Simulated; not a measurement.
Results of a calculation; reference values are marked as such.
Md+, configuration [Rn] 5f14 (not the ground configuration).

Level of theory: scalar-relativistic Kohn-Sham, r2SCAN, spin-polarised, spherical densities, finite nucleus; meta-GGA in the generalised Kohn-Sham scheme; Fermi nuclear charge, rms radius 5.89 fm (estimated from 0.836 A^(1/3) + 0.57 fm) (a radial shooting solver on a logarithmic mesh with Libxc functionals).

Energy parts (Ry):
| part | energy |
|---|---|
| total | -71224.9911 |
| kinetic | 87518.4975 |
| electron-nucleus | -183789.3100 |
| Hartree | 26168.3327 |
| exchange-correlation | -1122.5113 |

Orbitals (lengths in bohr, moments of r in powers of bohr; r(90%) holds 90 % of the orbital's charge):
orbital  occ.  eigenvalue (Ry)  r(90%)      <r^2>
1s          2        -10757.61  0.0221  0.0001988
2s          2        -2090.230  0.0777   0.002930
2p          6        -1671.910  0.0779   0.002774
3s          2        -544.1165   0.188    0.01880
3p          6        -430.1034   0.202    0.02104
3d         10        -344.9272   0.190    0.01771
4s          2        -146.3827   0.392    0.08510
4p          6        -109.1980   0.432     0.1021
4d         10        -76.57068   0.457     0.1104
4f         14        -43.83746   0.459     0.1041
5s          2        -33.75014   0.786     0.3481
5p          6        -21.87653   0.899     0.4503
5d         10        -10.64554    1.06     0.6073
5f         14         -0.50032    1.88      1.669
6s          2         -4.75883    1.78      1.738
6p          6         -2.11215    2.36      2.950

The highest occupied level is 5f at -6.807 eV. Summed over all electrons, <r^2> = 57.72 bohr^2, which gives a Langevin (diamagnetic) susceptibility term of -45.7 x 10^-6 cm^3/mol.

Cost: the run behind this took 0.34 s on one thread (processor not recorded).
